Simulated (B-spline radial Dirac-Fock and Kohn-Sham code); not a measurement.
At⁷⁺: non-radiative channels of the N4 vacancy

System: the At⁷⁺ ion, configuration [Xe] 4f14 5d10, inside a Watson sphere of charge -7 and radius 3 Å (a model of the Madelung potential; inside it an electron's potential energy is raised by 33.6 eV).

These are calculated numbers from a radial finite-basis atomic code; the model is independent-particle rates on relativistic LDA orbitals of the hole state (multipoles up to L = 3, Coulomb Auger matrix elements, transition energies from Dirac-Fock). Kinetic energies are configuration averages from the vacuum level; the two-hole energies are estimated from single-hole states.

```csv
transition,kinetic energy (eV),width (meV),share (%)
N4-N6N6,17.99,430,6.4
N4-N6N7,23.39,1290,19.3
N4-N6O1,37.30,661,9.9
N4-N6O2,90.10,572,8.5
N4-N7O2,96.17,100,1.5
N4-N6O3,121.4,765,11.4
N4-N6O4,201.9,718,10.7
N4-N6O5,206.2,756,11.3
N4-N7O4,207.9,788,11.7
N4-O4O5,377.6,108,1.6
```

Coster-Kronig rates are the weakest part of this model and often come out 1.5 to 2.5 times too large. The listed channels hold 92 % of the non-radiative rate. Summed by principal shells, of 6.71 eV in all: NNO 67.0 %, NNN 26.1 %, NOO 6.9 %.
